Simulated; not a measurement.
Reactions of BrFHInS, SMILES `[F][In]([SH])[Br]`.

Isolated molecules relaxed with PBE0-D4/def2-TZVP; ΔE leaves out vibrations. CCSD(T)/CBS is the MP2 limit (def2-TZVPP, def2-QZVPP) plus CCSD(T) − MP2 in def2-TZVPP, frozen cores. This one scheme is used for every species, atoms too. Open shells (•) are unrestricted, without spin–orbit coupling. Spin–orbit coupling would lower the free atoms: a little for F. Elements past krypton have def2 core potentials. Bonds to Br, In are less sure, by a few kJ/mol each and by 10 to 20 or more in all where they break to atoms, as the def2 sets lack core-valence functions. Scalar relativity is left out up to krypton. One conformer a species, not always the lowest.

(1) Order these by ΔE at CCSD(T)/CBS, lowest first. (Best estimate.)
A. `[F][In]([SH])[Br]` + H₂O → `[OH][In]([SH])[Br]` + H–F
B. `[F][In]([SH])[Br]` + `O[SiH3]` → `[F][In]([SH])[O][SiH3]` + HBr
C. `[F][In]([SH])[Br]` + NH₃ → `[NH2][In]([F])[SH]` + HBr
D. `[F][In]([SH])[Br]` + `[OH][In]([F])[SH]` → `[SH][In]([SH])[Br]` + `[OH][In]([F])[F]`
E. `[F][In]([SH])[Br]` + `O[SiH3]` → `[SiH3][O][In]([SH])[Br]` + H–F
F. `[F][In]([SH])[Br]` → F• + `[SH][In][Br]`•
G. `[F][In]([SH])[Br]` + `C[Si](O)(F)Cl` → `[F][In]([F])[Br]` + `C[Si](O)(S)Cl`
H. `[F][In]([SH])[Br]` + `CCCCCCCS` → `[F][In]([SH])[SH]` + `CCCCCCCBr`

Largest T1 diagnostic: 0.018, for `[OH][In]([F])[F]`.

Results:

(1) E (+0.7 kcal/mol), D (+2.9 kcal/mol), A (+5.6 kcal/mol), H (+8.1 kcal/mol), B (+20.7 kcal/mol), C (+28.3 kcal/mol), G (+33.3 kcal/mol), F (+111.1 kcal/mol).

Wall-clock times of runs on species here (2 to 24 atoms): PBE0-D4/def2-TZVPP single point (20 runs), 0.15 to 11 s each on 2 to 4 threads, plus one NVIDIA H100 GPU for 2 of the runs; PBE0-D4/def2-TZVP vibrational analysis (13 runs), 0.8 s to 4.4 min each on 2 to 4 threads. They ran on various AMD EPYC and Arm Neoverse processors (where recorded). Some hosts and some GPUs were shared, and the program was a development build.
